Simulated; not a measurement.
**Which isomer of CH3AlFSi gives these data?**

These gas-phase data were calculated for one isomer of CH3AlFSi at B3LYP-D3(BJ)/def2-SVP (harmonic, unscaled wavenumbers; equilibrium rotational constants with average atomic masses):

- rotational constants: 17.55, 1.701, 1.566 GHz
- all wavenumbers above 1500 cm⁻¹: 3119, 3105, 3020

Candidates:

(1) `C[Si][Al][F]`, a doublet
(2) `[F][Al][CH]=[SiH2]`, a doublet

Q: Which candidate do the data belong to?

A: Candidate (1). No mode falls between 2000 and 2380 cm⁻¹, where the Si–H stretch of (2) would stand.

The same quantities for all candidates:

```tsv
	rotational constants (GHz)	wavenumbers above 1500 cm⁻¹	E above the lowest, B3LYP-D3(BJ)/def2-SVP (kcal/mol)
(1)	17.55, 1.701, 1.566	3119, 3105, 3020	0.0
(2)	9.932, 2.481, 1.985	3167, 2279, 2230	8.0
```

Harmonic stretches to hydrogen usually lie a few per cent above observed fundamentals. Each candidate is one conformer. Open shells are spin-unrestricted. Programs: an electronic-structure code.

Cost: 4 timed runs behind this (inputs of 7 atoms) took 57 s to 2 min of wall time each, on one thread of Intel Xeon Platinum 8259CL (Skylake/Cascade Lake). The hosts were shared with other jobs. The program was a development build.
